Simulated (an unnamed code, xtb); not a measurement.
## C3H8OZn: which of two isomers lies lower

Structure X is `CCC[O][ZnH]`, a singlet and structure Y is `CC(C)[O][ZnH]`, a singlet. Both are isolated molecules in the gas phase, relaxed with B3LYP/6-31G*; the shapes shown needn't be the lowest conformers.

X (Å):

```xyz
13

C    -1.5421    0.7663   -0.7673
C    -2.0671    1.7525    0.2791
C    -2.2616    1.1397    1.6734
O    -1.0740    0.6923    2.2772
Zn    0.2294   -0.2568    1.5889
H    -2.2246   -0.0831   -0.8971
H    -1.4036    1.2423   -1.7434
H    -0.5596    0.3583   -0.4845
H    -3.0330    2.1530   -0.0583
H    -1.3821    2.6073    0.3631
H    -2.9966    0.3174    1.5999
H    -2.7087    1.9011    2.3300
H     1.4556   -1.0803    1.2500
```

Y (Å):

| atom | x (Å) | y (Å) | z (Å) |
| --- | --- | --- | --- |
| C | -1.7483 | 2.1412 | 0.3338 |
| C | -2.1687 | 0.7361 | 0.7793 |
| C | -1.9813 | -0.2952 | -0.3375 |
| O | -1.4689 | 0.3391 | 1.9407 |
| Zn | 0.1818 | 0.8305 | 2.2873 |
| H | -1.9036 | 2.8622 | 1.1450 |
| H | -2.3081 | 2.4880 | -0.5429 |
| H | -0.6796 | 2.1446 | 0.0653 |
| H | -3.2384 | 0.7668 | 1.0417 |
| H | -2.5898 | -0.0538 | -1.2177 |
| H | -0.9281 | -0.3328 | -0.6483 |
| H | -2.2644 | -1.2906 | 0.0192 |
| H | 1.5849 | 1.1730 | 2.7480 |

Task: Which of the two would you expect CCSD(T)/def2-SVP + ΔMP2/def2-TZVPP electronic energies to favour?

Result: Structure Y; the calculation gives E(Y) − E(X) = −4.4 kcal/mol.

Level by level:

| level | geometry | E(Y) − E(X) (kcal/mol) | departure from the last row (kcal/mol) | job, with rough time for the two |
| --- | --- | --- | --- | --- |
| B3LYP/6-31G* | B3LYP/6-31G* | −3.0 | +1.4 | optimisation, 2.6 min |
| HF/def2-SVP | B3LYP/6-31G* | −3.9 | +0.5 | part of the CCSD(T) run |
| MP2/def2-SVP | B3LYP/6-31G* | −4.4 | 0.0 | part of the CCSD(T) run |
| CCSD(T)/def2-SVP | B3LYP/6-31G* | −4.2 | +0.2 | single point |
| CCSD(T)/def2-SVP + ΔMP2/def2-TZVPP | B3LYP/6-31G* | −4.4 |  | single point, 1.9 min |

As drawn, both hold the same kinds of bond in the same numbers. Structure X has 1 methyl group, Y 2.

None of the levels shown reverses the order. The largest departure from CCSD(T)/def2-SVP + ΔMP2/def2-TZVPP is that of B3LYP/6-31G*, 1.4 kcal/mol. Levels run at GFN2-xTB geometries aren't shown. The last row adds to CCSD(T) the change of the MP2 difference between the two basis sets, here −0.2 kcal/mol.

With harmonic frequencies from B3LYP/6-31G* (ideal gas, rigid rotor, one conformer each, 298.15 K, 1 atm): on the last row, ΔE + ΔZPE = −4.9 kcal/mol. A mode under 50 cm⁻¹ makes harmonic enthalpies and free energies unreliable, so none is given.

The correlated steps freeze 9 core orbitals; the last core shell of Zn is correlated, in a basis made for valence electrons. Run with the unnamed code; the last row on 2 threads of Arm Neoverse V1 on a shared host.
